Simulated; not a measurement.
C$_{2}$H$_{4}$OSn, SMILES `C1=[CH][SnH2][O]1`. The species carries charge 0 and has multiplicity 1. Sn: def2 effective core potential.

```xyz
8

C    -0.7961    0.1675    0.9389
C     0.3296   -0.5687    0.8909
Sn    0.5536    0.0565   -1.0962
O    -1.1358    0.8316   -0.1790
H    -1.4688    0.2869    1.7891
H     0.7855   -1.1735    1.6571
H     1.6105    1.3099   -1.5671
H     0.1214   -0.9102   -2.4336
```

(1) What are the harmonic wavenumbers in cm⁻¹ at PBE0-D4/def2-TZVP (finite differences of forces, unscaled)? (Estimate.)

(2) Is this a minimum?

(3) Give the ideal-gas thermochemistry at 298.15 K and 1 bar (rigid rotor, harmonic oscillator; point group Cs, symmetry number 1).

(4) Rotational constants (cm⁻¹)?

Results:

(1) The program gave: 284, 420, 423, 481, 503, 565, 678, 712, 835, 967, 1012, 1179, 1282, 1563, 1945, 1947, 3133, 3282.

(2) Yes, all 18 modes are real.

(3) Zero-point energy 126.9 kJ/mol; H(298) − E = 142.2 kJ/mol; entropy 304.8 J/(mol·K), of which translation 172.4, rotation 106.4, vibration 26.1; G(298) − E = 51.3 kJ/mol.

(4) 0.3699, 0.1221, 0.09598.

Wall times of runs on this molecule (8 atoms): PBE0-D4/def2-TZVP relaxation, 33 s; PBE0-D4/def2-TZVP vibrational analysis, 1.9 min. They ran on 2 threads of Arm Neoverse V2. The hosts were shared, and the program was a development build.
